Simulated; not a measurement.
Fm XXXIII, 68 electrons, occupied as [Xe] 4f14. All-electron calculation, scalar-relativistic Kohn-Sham, BLYP, spin-polarised, spherical densities, finite nucleus; Fermi nuclear charge, rms radius 5.89 fm (estimated from 0.836 A^(1/3) + 0.57 fm). Program: a radial shooting solver on a logarithmic mesh with Libxc functionals.

Unscreened Slater integrals over Kohn-Sham orbitals (cm^-1). They are taken over the spin-up orbitals. Empty in this configuration: 5d.

integral,value
"F0(5p,5p)",335070
"F2(5p,5p)",180160
"F0(5p,5s)",349590
"G1(5p,5s)",229700
"F0(5p,4f)",409010
"F2(5p,4f)",135370
"G2(5p,4f)",40348
"G4(5p,4f)",38263
"F0(5p,4d)",406110
"F2(5p,4d)",139940
"G1(5p,4d)",39369
"G3(5p,4d)",40356
"F0(5p,5d)",322370
"F2(5p,5d)",170470
"G1(5p,5d)",215190
"G3(5p,5d)",137500
"F0(5s,5s)",367410
"F0(5s,4f)",439960
"G3(5s,4f)",51035
"F0(5s,4d)",436510
"G2(5s,4d)",53979
"F0(5s,5d)",334670
"G2(5s,5d)",156120
"F0(4f,4f)",669730
"F2(4f,4f)",351260
"F4(4f,4f)",228290
"F6(4f,4f)",166720
"F0(4f,4d)",646460
"F2(4f,4d)",322040
"F4(4f,4d)",208960
"G1(4f,4d)",342750
"G3(4f,4d)",231790
"G5(4f,4d)",168870
"F0(4f,5d)",387140
"F2(4f,5d)",119910
"F4(4f,5d)",61464
"G1(4f,5d)",34205
"G3(4f,5d)",37198
"G5(4f,5d)",31686
"F0(4d,4d)",635090
"F2(4d,4d)",323730
"F4(4d,4d)",219210
"F0(4d,5d)",384500
"F2(4d,5d)",123800
"F4(4d,5d)",63654
"G0(4d,5d)",30498
"G2(4d,5d)",38245
"G4(4d,5d)",32975
"F0(5d,5d)",311530
"F2(5d,5d)",164780
"F4(5d,5d)",114350

The run behind this took 0.35 s of wall time on one thread (processor not recorded).
